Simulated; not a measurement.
`CO[SiH](N)O[SiH3]` + `CCS` → `CO[SiH2]N` + `[SiH3]OCCS`  (formal exchange of groups at the Si–O bond)

Isolated molecules relaxed with PBE0-D4/def2-TZVP; ΔE leaves out vibrations. CCSD(T)/CBS adds triple-zeta CCSD(T) − MP2 to the extrapolated MP2 energy (def2 sets, frozen cores). This one scheme is used for every species. DFT in def2-TZVPP. B3LYP here is the variant with VWN-RPA as its local correlation; programs differ in this. Each species was taken in one conformer, which may not be the lowest.

| level | ΔE (kJ/mol) |
| --- | --- |
| r2SCAN-D4 | 219.7 |
| PBE0-D4 | 213.1 |
| B3LYP | 212.7 |
| HF/def2-TZVPP | 224.3 |
| MP2/def2-TZVPP | 223.9 |
| CCSD/def2-TZVPP | 220.1 |
| SCS-MP2/def2-QZVPP | 222.6 |
| HF/CBS(def2) | 226.2 |

(1) What does CCSD(T)/CBS give? (Best estimate.)

Largest T1 diagnostic among the species: 0.011.

Answers

(1) Computed: +221.1 kJ/mol. The listed levels differ from it by -1.4, -8.0, -8.4, 3.2, 2.8, -1.0, 1.5, 5.1 kJ/mol.

From PBE to PBE0 (25 % exact exchange), in def2-TZVPP and without D4, ΔE moves by +8.3 kJ/mol. The D4 term adds +5.1 kJ/mol with B3LYP and +3.0 kJ/mol with PBE0; it sums over pairs of atoms, weighted by their polarisabilities, and B3LYP, whose exchange is more repulsive, gets the larger term.

CCSD(T)/CBS has its own doubt, a few kJ/mol and more with outer-core shells, so smaller differences from it don't rank the levels.

Wall-clock times of runs on species here (9 to 15 atoms): PBE0-D4/def2-TZVPP single point (4 runs), 1.6 to 4.9 s each on 2 to 4 threads, plus one NVIDIA H100 GPU for one of the runs; PBE0-D4/def2-TZVP vibrational analysis (2 runs), 50 s to 4.7 min each on 4 threads. They ran on AMD EPYC 7R13 or Intel Xeon Platinum 8259CL (where recorded). Some hosts and some GPUs were shared, so the times are rough. The program was a development build.
